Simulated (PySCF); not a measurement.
# Frontier levels across methods

Compound: CH6N2OSi2.
Numbering: `[O:1]=[CH:2][N:3]1[SiH2:4][NH:5][SiH2:6]1` (hydrogens: H7 on C2; H8, H9 on Si4; H10 on N5; H11, H12 on Si6)

Geometry (PBE0-D3(BJ)/def2-SVP, Å), atoms numbered from 1 in this order:
```
atom  x, y, z in Å
O1     2.5908    0.0347    1.1114
C2     1.7348   -0.7194    0.7110
N3     0.5374   -0.3071    0.2125
Si4   -0.9535   -0.9937   -0.4581
N5    -1.4857    0.6551   -0.6069
Si6   -0.0290    1.3758    0.0482
H7     1.8702   -1.8282    0.7221
H8    -0.7585   -1.7494   -1.7315
H9    -1.7144   -1.8633    0.4880
H10   -2.3486    1.0596   -0.9396
H11   -0.1927    2.1058    1.3365
H12    0.7682    2.2057   -0.8978
```

Basis pcSseg-1 throughout (PySCF), one geometry. The structure is a single PBE0-D3(BJ)/def2-SVP conformer in the gas phase; no vibrational or solvent corrections.

How do the orbital energies, the gap and the dipole change with the method?

```tsv
method	kind	HOMO (eV)	LUMO (eV)	gap (eV)	μ (D)	SCF cycles
BLYP	GGA	-5.85	-1.30	4.55	4.05	16
OPBE	GGA	-5.93	-1.30	4.63	3.97	17
PBE	GGA	-5.98	-1.48	4.49	4.02	16
B97-D	GGA	-6.00	-1.30	4.70	4.08	17
BP86	GGA	-6.10	-1.53	4.58	4.05	16
KT3	GGA	-6.14	-1.50	4.64	3.96	17
LDA	LDA	-6.15	-1.75	4.40	4.12	16
KT2	GGA	-6.18	-1.64	4.54	3.97	17
B97-2	global hybrid	-7.33	-0.59	6.74	4.16	14
B3LYP	global hybrid	-7.33	-0.79	6.54	4.17	14
PBE0	global hybrid	-7.62	-0.62	7.00	4.16	14
mPW1PW91	global hybrid	-7.66	-0.59	7.07	4.18	14
BHandHLYP	global hybrid	-9.05	0.33	9.38	4.30	13
CAM-B3LYP	range-separated hybrid	-9.05	0.46	9.51	4.21	14
wB97X-D	range-separated hybrid	-9.56	1.21	10.77	4.22	14
LC-wPBE	range-separated hybrid	-10.40	1.64	12.04	4.18	14
HF	Hartree–Fock	-11.07	2.69	13.77	4.46	11
```

The HOMO spans 5.23 eV, from BLYP down to HF, and the gap runs from 4.40 eV (LDA) to 13.77 eV (HF). Over the methods BLYP (0 %), OPBE (0 %), PBE (0 %), B97-D (0 %), BP86 (0 %), KT3 (0 %), LDA (0 %), KT2 (0 %), B97-2 (21 %), B3LYP (20 %), PBE0 (25 %), mPW1PW91 (25 %), BHandHLYP (50 %), HF (100 %), a straight line through the gap against the share of exact exchange rises by 0.93 eV for each 10 % (correlation coefficient 0.999). The dipole ranges from 3.96 D (KT3) to 4.46 D (HF). This basis has no diffuse functions.

Cost: 17 timed runs behind this (inputs of 12 atoms) needed 7.9 to 24 s of wall time each (median 17 s), on one thread of Arm Neoverse V2. For example: HF/pcSseg-1 NMR shielding, 7.9 s; BHandHLYP/pcSseg-1 NMR shielding, 13 s; B97-2/pcSseg-1 NMR shielding, 14 s; KT2/pcSseg-1 NMR shielding, 17 s; BP86/pcSseg-1 NMR shielding, 18 s; LC-wPBE/pcSseg-1 NMR shielding, 24 s. This isn't a like-for-like benchmark. The hosts were shared with other jobs, which can slow a run.
